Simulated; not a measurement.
Spin moment (Bohr magnetons)/spin density at the nucleus (e/bohr^3) across the periodic table, ions of charge +3 in their NIST ground configurations, period by period with the f blocks last; some elements are not shown. Calculated with a radial shooting solver on a logarithmic mesh with Libxc functionals: scalar-relativistic Kohn-Sham, r2SCAN, spin-polarised, spherical densities, finite nucleus; open shells are filled with parallel spins first (spin-orbit coupling, left out, can overturn this in heavy ions); meta-GGA in the generalised Kohn-Sham scheme; Fermi nuclear charge, rms radius of each element as measured or else 0.836 A^(1/3) + 0.57 fm.

C 1/5.12  O 1/0.0344  F 2/0.0343  Ne 3/0.0268
Mg 1/-0.0413  Si 1/7.41  S 1/-0.0459  Cl 2/0.0591  Ar 3/0.252
K 2/0.331  Ca 1/0.207  Ti 1/-0.257  V 2/-0.498  Cr 3/-0.738  Mn 4/-0.985  Fe 5/-1.25  Co 4/-0.975  Ni 3/-0.725  Cu 2/-0.490  Zn 1/-0.257  Ge 1/24.5  Se 1/-0.815  Br 2/-1.02  Kr 3/-0.915
Rb 2/0.112  Sr 1/0.258  Zr 1/-1.13  Nb 2/-2.27  Mo 3/-3.41  Tc 4/-4.50  Ru 5/-5.52  Rh 4/-4.25  Pd 3/-3.05  Ag 2/-1.91  Cd 1/-0.887  Sn 1/53.3  Te 1/-2.29  I 2/-3.28  Xe 3/-3.58
Cs 2/-0.818  Ba 1/0.0732  Hf 1/-5.73  Ta 2/-12.1  W 3/-18.7  Re 4/-25.7  Os 5/-33.4  Ir 4/-27.3  Pt 3/-20.6  Au 2/-14.1  Hg 1/-7.44  Pb 1/346  Po 1/-20.4  At 2/-34.8  Rn 3/-45.1
Fr 2/-22.5  Ra 1/-8.50  Rf 1/844  Db 2/-79.7  Sg 3/-130  Bh 4/-186  Hs 5/1440
Ce 1/0.451  Pr 2/1.19  Nd 3/2.17  Pm 4/3.34  Sm 5/4.68  Eu 6/6.22  Gd 7/7.94  Tb 6/7.84  Dy 5/7.26  Ho 4/6.41  Er 3/5.23  Tm 2/3.78  Yb 1/2.03
Th 1/-1.62  Pa 2/-2.21  U 3/-3.11  Np 4/-4.69  Pu 5/-6.50  Am 6/-8.35  Cm 7/-10.0  Bk 6/-9.14  Cf 5/-9.06  Es 4/-8.34  Fm 3/-6.66  Md 2/-4.41  No 1/-2.05

Timing: 87 timed runs behind this took 0.08 to 0.29 s of wall time each (median 0.18 s), on one thread (processor not recorded).
